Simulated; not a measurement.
## Molecular dynamics of F₃GeHO

Input:

```yaml
crystal:
  periodic: [false, false, false]
  atoms:
    - { symbol: Ge, position_ang: [-0.015232, -0.019759, 0.027042] }
    - { symbol: O, position_ang: [-0.027088, -0.074079, 1.733318] }
    - { symbol: H, position_ang: [-0.84768, -0.186168, 2.191233] }
    - { symbol: F, position_ang: [1.575479, 0.013597, -0.515647] }
    - { symbol: F, position_ang: [-0.806588, 1.341945, -0.580098] }
    - { symbol: F, position_ang: [-0.786791, -1.356936, -0.65695] }
basis:
  gaussian: { orbitals: def2-SVP }
hamiltonian:
  xc: hf
md:
  timestep: 0.5
  n_steps: 100
  ensemble: nve
  temperature: 300.0
  initial_velocities: maxwell_boltzmann
  seed: 435359
```

Run as:

```bash
$ dft run input.yaml --threads 1 --pin off --max-ram 2048MiB --backend cpu --events-out ev --progress --plain --runs-dir out
```

It starts from a relaxed structure.

Output, in part (one step line in 2, the closing report, with atoms numbered from 0):

```
md step     0: t =     0.00 fs  T =   300.0 K  F+E_penalty+E_count = -66632.53532518 eV  E_kin = 0.155112 eV  conserved = -66632.38021318 eV  (33 SCF iters)
md step     2: t =     1.00 fs  T =   267.4 K  F+E_penalty+E_count = -66632.51786654 eV  E_kin = 0.138269 eV  conserved = -66632.37959729 eV  (33 SCF iters)
md step     4: t =     2.00 fs  T =   234.7 K  F+E_penalty+E_count = -66632.50034924 eV  E_kin = 0.121359 eV  conserved = -66632.37899025 eV  (33 SCF iters)
md step     6: t =     3.00 fs  T =   256.4 K  F+E_penalty+E_count = -66632.51242619 eV  E_kin = 0.132577 eV  conserved = -66632.37984961 eV  (33 SCF iters)
md step     8: t =     4.00 fs  T =   254.7 K  F+E_penalty+E_count = -66632.51181443 eV  E_kin = 0.131711 eV  conserved = -66632.38010388 eV  (34 SCF iters)
md step    10: t =     5.00 fs  T =   199.2 K  F+E_penalty+E_count = -66632.48235853 eV  E_kin = 0.102976 eV  conserved = -66632.37938260 eV  (33 SCF iters)
md step    12: t =     6.00 fs  T =   160.0 K  F+E_penalty+E_count = -66632.46177174 eV  E_kin = 0.082720 eV  conserved = -66632.37905212 eV  (35 SCF iters)
md step    14: t =     7.00 fs  T =   172.5 K  F+E_penalty+E_count = -66632.46879191 eV  E_kin = 0.089208 eV  conserved = -66632.37958378 eV  (33 SCF iters)
md step    16: t =     8.00 fs  T =   181.4 K  F+E_penalty+E_count = -66632.47391093 eV  E_kin = 0.093782 eV  conserved = -66632.38012909 eV  (33 SCF iters)
md step    18: t =     9.00 fs  T =   137.4 K  F+E_penalty+E_count = -66632.45052901 eV  E_kin = 0.071048 eV  conserved = -66632.37948084 eV  (33 SCF iters)
md step    20: t =    10.00 fs  T =   106.9 K  F+E_penalty+E_count = -66632.43421238 eV  E_kin = 0.055293 eV  conserved = -66632.37891930 eV  (34 SCF iters)
md step    22: t =    11.00 fs  T =   140.4 K  F+E_penalty+E_count = -66632.45240170 eV  E_kin = 0.072602 eV  conserved = -66632.37979979 eV  (33 SCF iters)
md step    24: t =    12.00 fs  T =   157.2 K  F+E_penalty+E_count = -66632.46133463 eV  E_kin = 0.081291 eV  conserved = -66632.38004399 eV  (33 SCF iters)
md step    26: t =    13.00 fs  T =   127.0 K  F+E_penalty+E_count = -66632.44499267 eV  E_kin = 0.065648 eV  conserved = -66632.37934435 eV  (33 SCF iters)
md step    28: t =    14.00 fs  T =   117.4 K  F+E_penalty+E_count = -66632.43974842 eV  E_kin = 0.060695 eV  conserved = -66632.37905333 eV  (34 SCF iters)
md step    30: t =    15.00 fs  T =   159.1 K  F+E_penalty+E_count = -66632.46190087 eV  E_kin = 0.082281 eV  conserved = -66632.37962014 eV  (33 SCF iters)
md step    32: t =    16.00 fs  T =   192.8 K  F+E_penalty+E_count = -66632.47986062 eV  E_kin = 0.099686 eV  conserved = -66632.38017452 eV  (33 SCF iters)
md step    34: t =    17.00 fs  T =   168.3 K  F+E_penalty+E_count = -66632.46654956 eV  E_kin = 0.087032 eV  conserved = -66632.37951767 eV  (33 SCF iters)
md step    36: t =    18.00 fs  T =   152.2 K  F+E_penalty+E_count = -66632.45770951 eV  E_kin = 0.078712 eV  conserved = -66632.37899780 eV  (33 SCF iters)
md step    38: t =    19.00 fs  T =   190.7 K  F+E_penalty+E_count = -66632.47849798 eV  E_kin = 0.098592 eV  conserved = -66632.37990591 eV  (33 SCF iters)
md step    40: t =    20.00 fs  T =   200.4 K  F+E_penalty+E_count = -66632.48370040 eV  E_kin = 0.103594 eV  conserved = -66632.38010658 eV  (33 SCF iters)
md step    42: t =    21.00 fs  T =   155.2 K  F+E_penalty+E_count = -66632.45959603 eV  E_kin = 0.080221 eV  conserved = -66632.37937532 eV  (33 SCF iters)
md step    44: t =    22.00 fs  T =   126.5 K  F+E_penalty+E_count = -66632.44450729 eV  E_kin = 0.065412 eV  conserved = -66632.37909488 eV  (33 SCF iters)
md step    46: t =    23.00 fs  T =   144.2 K  F+E_penalty+E_count = -66632.45424108 eV  E_kin = 0.074561 eV  conserved = -66632.37968003 eV  (33 SCF iters)
md step    48: t =    24.00 fs  T =   147.7 K  F+E_penalty+E_count = -66632.45652298 eV  E_kin = 0.076342 eV  conserved = -66632.38018054 eV  (33 SCF iters)
md step    50: t =    25.00 fs  T =    93.5 K  F+E_penalty+E_count = -66632.42777493 eV  E_kin = 0.048349 eV  conserved = -66632.37942543 eV  (33 SCF iters)
md step    52: t =    26.00 fs  T =    57.6 K  F+E_penalty+E_count = -66632.40874348 eV  E_kin = 0.029779 eV  conserved = -66632.37896474 eV  (53 SCF iters)
md step    54: t =    27.00 fs  T =    81.4 K  F+E_penalty+E_count = -66632.42196411 eV  E_kin = 0.042062 eV  conserved = -66632.37990170 eV  (33 SCF iters)
md step    56: t =    28.00 fs  T =    79.0 K  F+E_penalty+E_count = -66632.42083156 eV  E_kin = 0.040834 eV  conserved = -66632.37999713 eV  (34 SCF iters)
md step    58: t =    29.00 fs  T =    34.2 K  F+E_penalty+E_count = -66632.39692757 eV  E_kin = 0.017686 eV  conserved = -66632.37924131 eV  (33 SCF iters)
md step    60: t =    30.00 fs  T =    21.4 K  F+E_penalty+E_count = -66632.39011400 eV  E_kin = 0.011078 eV  conserved = -66632.37903564 eV  (34 SCF iters)
md step    62: t =    31.00 fs  T =    62.4 K  F+E_penalty+E_count = -66632.41197103 eV  E_kin = 0.032285 eV  conserved = -66632.37968640 eV  (33 SCF iters)
md step    64: t =    32.00 fs  T =    90.2 K  F+E_penalty+E_count = -66632.42676386 eV  E_kin = 0.046638 eV  conserved = -66632.38012617 eV  (33 SCF iters)
md step    66: t =    33.00 fs  T =    67.6 K  F+E_penalty+E_count = -66632.41428057 eV  E_kin = 0.034971 eV  conserved = -66632.37930997 eV  (34 SCF iters)
md step    68: t =    34.00 fs  T =    74.4 K  F+E_penalty+E_count = -66632.41747316 eV  E_kin = 0.038449 eV  conserved = -66632.37902367 eV  (33 SCF iters)
md step    70: t =    35.00 fs  T =   135.4 K  F+E_penalty+E_count = -66632.45001676 eV  E_kin = 0.070014 eV  conserved = -66632.38000286 eV  (33 SCF iters)
md step    72: t =    36.00 fs  T =   159.4 K  F+E_penalty+E_count = -66632.46239128 eV  E_kin = 0.082393 eV  conserved = -66632.37999795 eV  (33 SCF iters)
md step    74: t =    37.00 fs  T =   138.8 K  F+E_penalty+E_count = -66632.45103243 eV  E_kin = 0.071768 eV  conserved = -66632.37926407 eV  (33 SCF iters)
md step    76: t =    38.00 fs  T =   146.5 K  F+E_penalty+E_count = -66632.45488935 eV  E_kin = 0.075743 eV  conserved = -66632.37914670 eV  (34 SCF iters)
md step    78: t =    39.00 fs  T =   194.8 K  F+E_penalty+E_count = -66632.48054906 eV  E_kin = 0.100723 eV  conserved = -66632.37982611 eV  (33 SCF iters)
md step    80: t =    40.00 fs  T =   214.0 K  F+E_penalty+E_count = -66632.49082200 eV  E_kin = 0.110645 eV  conserved = -66632.38017711 eV  (33 SCF iters)
md step    82: t =    41.00 fs  T =   176.1 K  F+E_penalty+E_count = -66632.47034586 eV  E_kin = 0.091037 eV  conserved = -66632.37930892 eV  (33 SCF iters)
md step    84: t =    42.00 fs  T =   165.2 K  F+E_penalty+E_count = -66632.46451707 eV  E_kin = 0.085404 eV  conserved = -66632.37911345 eV  (54 SCF iters)
md step    86: t =    43.00 fs  T =   199.0 K  F+E_penalty+E_count = -66632.48295215 eV  E_kin = 0.102903 eV  conserved = -66632.38004914 eV  (33 SCF iters)
md step    88: t =    44.00 fs  T =   190.1 K  F+E_penalty+E_count = -66632.47821787 eV  E_kin = 0.098269 eV  conserved = -66632.37994850 eV  (33 SCF iters)
md step    90: t =    45.00 fs  T =   141.0 K  F+E_penalty+E_count = -66632.45211328 eV  E_kin = 0.072903 eV  conserved = -66632.37920993 eV  (33 SCF iters)
md step    92: t =    46.00 fs  T =   126.2 K  F+E_penalty+E_count = -66632.44434572 eV  E_kin = 0.065230 eV  conserved = -66632.37911538 eV  (33 SCF iters)
md step    94: t =    47.00 fs  T =   155.8 K  F+E_penalty+E_count = -66632.46035111 eV  E_kin = 0.080566 eV  conserved = -66632.37978490 eV  (33 SCF iters)
md step    96: t =    48.00 fs  T =   161.7 K  F+E_penalty+E_count = -66632.46371316 eV  E_kin = 0.083629 eV  conserved = -66632.38008372 eV  (33 SCF iters)
md step    98: t =    49.00 fs  T =   121.6 K  F+E_penalty+E_count = -66632.44206017 eV  E_kin = 0.062857 eV  conserved = -66632.37920299 eV  (33 SCF iters)
md step   100: t =    50.00 fs  T =   120.4 K  F+E_penalty+E_count = -66632.44133332 eV  E_kin = 0.062262 eV  conserved = -66632.37907151 eV  (53 SCF iters)
Total energy: -66632.44133332 eV, -2448.6970539086 hartree
Atom 0 at    -0.022606    -0.012231     0.020578 Å, force     1.917634    -0.784583     0.945531 eV/Å
Atom 1 at    -0.086845    -0.091258     1.746739 Å, force     1.516003    -0.726295    -1.542487 eV/Å
Atom 2 at    -0.791101     0.337393     2.153006 Å, force    -1.398534     0.870699     0.910694 eV/Å
Atom 3 at     1.592962    -0.016386    -0.563033 Å, force    -1.130711     0.132233     0.507065 eV/Å
Atom 4 at    -0.804829     1.343122    -0.528195 Å, force    -0.538833     0.935724    -0.462660 eV/Å
Atom 5 at    -0.730521    -1.370222    -0.646030 Å, force    -0.365559    -0.427779    -0.358144 eV/Å
Dipole moment:    -0.320440     0.207760     0.363483 e Å
```

All steps were run. The conserved energy stayed within 0.22 meV per atom of its start (net change 0.19 meV per atom), so the integration is sound. A run of 0.05 ps of so small a system gives no equilibrium averages.

The same pairs are bonded in the first frame and the last. Pairs count as bonded within 1.25 times the sum of covalent radii (0.12 Å more for H–H).

Last frame:

```xyz
6
Properties=species:S:1:pos:R:3
Ge -0.023 -0.012 0.021
O -0.087 -0.091 1.747
H -0.791 0.337 2.153
F 1.593 -0.016 -0.563
F -0.805 1.343 -0.528
F -0.731 -1.370 -0.646
```

Run time: 3.2 min on 1 thread of Arm Neoverse V1 (shared host), peak memory 0.18 GiB.
